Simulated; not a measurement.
**What each rung costs, and what it gives**

Saddle point of CH6Cl3Si2, doublet (SiCl₃ ([Cl][Si]([Cl])[Cl]) + CH₆Si ([CH3][SiH3]) → SiHCl₃ ([Cl][SiH]([Cl])[Cl]) + CH₅Si ([CH3][SiH2]); bonds formed: H1–Si4; bonds broken: H1–Si2), PBE0-D4/def2-TZVP structure:

```json
{"atom": "H1", "x (Å)": "-0.2379", "y (Å)": "0.0299", "z (Å)": "1.0046"}
{"atom": "Si2", "x (Å)": "-0.0140", "y (Å)": "-1.4852", "z (Å)": "-0.0354"}
{"atom": "C3", "x (Å)": "0.2728", "y (Å)": "-0.7611", "z (Å)": "-1.7343"}
{"atom": "Si4", "x (Å)": "-0.2547", "y (Å)": "1.6355", "z (Å)": "1.5137"}
{"atom": "Cl5", "x (Å)": "1.5583", "y (Å)": "2.0877", "z (Å)": "2.3497"}
{"atom": "Cl6", "x (Å)": "-1.7438", "y (Å)": "2.1218", "z (Å)": "2.8324"}
{"atom": "Cl7", "x (Å)": "-0.4852", "y (Å)": "2.7661", "z (Å)": "-0.1817"}
{"atom": "H8", "x (Å)": "1.1560", "y (Å)": "-2.2559", "z (Å)": "0.4674"}
{"atom": "H9", "x (Å)": "-1.2469", "y (Å)": "-2.3161", "z (Å)": "0.0353"}
{"atom": "H10", "x (Å)": "-0.5842", "y (Å)": "-0.1581", "z (Å)": "-2.0418"}
{"atom": "H11", "x (Å)": "1.1546", "y (Å)": "-0.1170", "z (Å)": "-1.7319"}
{"atom": "H12", "x (Å)": "0.4250", "y (Å)": "-1.5474", "z (Å)": "-2.4781"}
```

Barriers are electronic and count from the start structure reached by relaxing down the imaginary mode. Spin–orbit coupling is left out.

Computed with an electronic-structure code (basis: as named in each row); correlated methods freeze the cores; orbitals are unrestricted. B3LYP uses VWN-RPA correlation. Extrapolation: Hartree–Fock as exp(−7.88 √X), correlation as X^−2.97.

Times are rough, for one single point on 4 threads of a shared host (AMD EPYC 7R13), with one NVIDIA H100 (or a share of it) where marked.

The estimate by CCSD(T) at an estimated basis limit (MP2 extrapolated from triple and quadruple zeta, plus CCSD(T) − MP2 in triple zeta) is 10.19 kcal/mol.

```json
{"method": "HF", "basis": "STO-3G", "time (s)": "under 1", "barrier (kcal/mol)": "21.55", "method less estimate": "11.37"}
{"method": "PBE-D4", "basis": "STO-3G", "time (s)": "under 1", "barrier (kcal/mol)": "7.08", "method less estimate": "-3.11"}
{"method": "SPW92", "basis": "def2-SVP", "time (s)": "1", "barrier (kcal/mol)": "2.13", "method less estimate": "-8.05"}
{"method": "B3LYP-D4", "basis": "6-31G", "time (s)": "2", "barrier (kcal/mol)": "5.00", "method less estimate": "-5.19"}
{"method": "PBE-D4", "basis": "def2-SVP", "time (s)": "2", "barrier (kcal/mol)": "4.52", "method less estimate": "-5.67"}
{"method": "PBE0-D4", "basis": "def2-SVP", "time (s)": "3", "barrier (kcal/mol)": "6.44", "method less estimate": "-3.75"}
{"method": "CCSD(T)", "basis": "def2-SVP", "time (s)": "6 (H100)", "barrier (kcal/mol)": "12.72", "method less estimate": "2.54"}
{"method": "PBE-QIDH", "basis": "def2-TZVPP", "time (s)": "6 (H100)", "barrier (kcal/mol)": "9.25", "method less estimate": "-0.94"}
{"method": "B3LYP-D4", "basis": "def2-TZVPP", "time (s)": "7 (H100)", "barrier (kcal/mol)": "7.44", "method less estimate": "-2.74"}
{"method": "CAM-B3LYP-D4", "basis": "def2-TZVPP", "time (s)": "7 (H100)", "barrier (kcal/mol)": "9.06", "method less estimate": "-1.13"}
{"method": "MP2", "basis": "def2-QZVPP", "time (s)": "8 (H100)", "barrier (kcal/mol)": "11.29", "method less estimate": "1.10"}
{"method": "wB97X-V", "basis": "def2-TZVPP", "time (s)": "8 (H100)", "barrier (kcal/mol)": "9.38", "method less estimate": "-0.80"}
{"method": "r2SCAN0-D4", "basis": "def2-TZVPP", "time (s)": "8 (H100)", "barrier (kcal/mol)": "8.34", "method less estimate": "-1.85"}
{"method": "SPW92", "basis": "def2-TZVPP", "time (s)": "9 (H100)", "barrier (kcal/mol)": "2.03", "method less estimate": "-8.16"}
{"method": "BLYP-D4", "basis": "def2-TZVPP", "time (s)": "9 (H100)", "barrier (kcal/mol)": "5.82", "method less estimate": "-4.37"}
{"method": "BHLYP-D4", "basis": "def2-TZVPP", "time (s)": "9 (H100)", "barrier (kcal/mol)": "10.26", "method less estimate": "0.07"}
{"method": "RPA on PBE", "basis": "def2-TZVPP", "time (s)": "9 (H100)", "barrier (kcal/mol)": "11.37", "method less estimate": "1.18"}
{"method": "B2PLYP", "basis": "def2-TZVPP", "time (s)": "10 (H100)", "barrier (kcal/mol)": "9.30", "method less estimate": "-0.89"}
{"method": "wB97M-V", "basis": "def2-SVP", "time (s)": "11", "barrier (kcal/mol)": "9.56", "method less estimate": "-0.63"}
{"method": "wB97M-V", "basis": "def2-TZVPP", "time (s)": "11 (H100)", "barrier (kcal/mol)": "9.76", "method less estimate": "-0.42"}
{"method": "PBE-D4", "basis": "def2-TZVPP", "time (s)": "12 (H100)", "barrier (kcal/mol)": "4.28", "method less estimate": "-5.91"}
{"method": "PBE0-D4", "basis": "def2-TZVPP", "time (s)": "13 (H100)", "barrier (kcal/mol)": "6.38", "method less estimate": "-3.81"}
{"method": "B97M-V", "basis": "def2-TZVPP", "time (s)": "18 (H100)", "barrier (kcal/mol)": "5.50", "method less estimate": "-4.68"}
{"method": "CCSD(T)", "basis": "def2-TZVPP", "time (s)": "20 (H100)", "barrier (kcal/mol)": "10.76", "method less estimate": "0.58"}
{"method": "r2SCAN-D4", "basis": "def2-TZVPP", "time (s)": "30 (H100)", "barrier (kcal/mol)": "6.82", "method less estimate": "-3.37"}
```

All methods are single points on the PBE0-D4 structures.

The T1 diagnostic stays at or below 0.012. ⟨S²⟩ of the unrestricted Hartree–Fock references: 0.75 to 0.78 (a pure state has 0.75).

Radical steps of this kind take place in plasma deposition and etching.

Labels in which every atom is bracketed show which atoms are joined, not bond orders.
